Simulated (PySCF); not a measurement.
B(H)(Cl)2(OH2) (BCl2H3O), SMILES ClBCl.O (of its parts, which are bonded in the computed structure), neutral, multiplicity 1. Atoms are numbered in the order given.

```xyz
7

B      0.6090    -0.1647     0.0000
H      1.8106    -0.3042     0.0000
Cl    -0.0944     0.5331    -1.5496
Cl    -0.0944     0.5331     1.5496
O     -0.0457    -1.7069     0.0000
H     -0.6400    -1.6715    -0.7886
H     -0.6400    -1.6715     0.7886
```

Geometry optimised at PBE-D3(BJ)/def2-SVP.

Computed with PySCF with ωB97X/def2-TZVPD.

Mulliken values depend strongly on the basis, most of all with diffuse functions as here. ESP charges are fitted to the potential on shells at 1.4 to 2.0 van der Waals radii. Atomic charges (e):

```
atom  ESP fit  meta-Löwdin  Mulliken
----  -------  -----------  --------
B1          …         0.06      0.43
H2          …         0.01     -0.08
Cl3     -0.19        -0.21     -0.31
Cl4     -0.19        -0.21     -0.31
O5      -0.40        -0.42     -0.42
H6          …         0.38      0.35
H7          …         0.38      0.35
```

**Question.** Some entries are withheld; supply them. (An estimate is asked for; the answer gives what the named calculation found.)

**Answer.** 
- B1, ESP fit: 0.03
- H2, ESP fit: 0.03
- H6, ESP fit: 0.36
- H7, ESP fit: 0.36
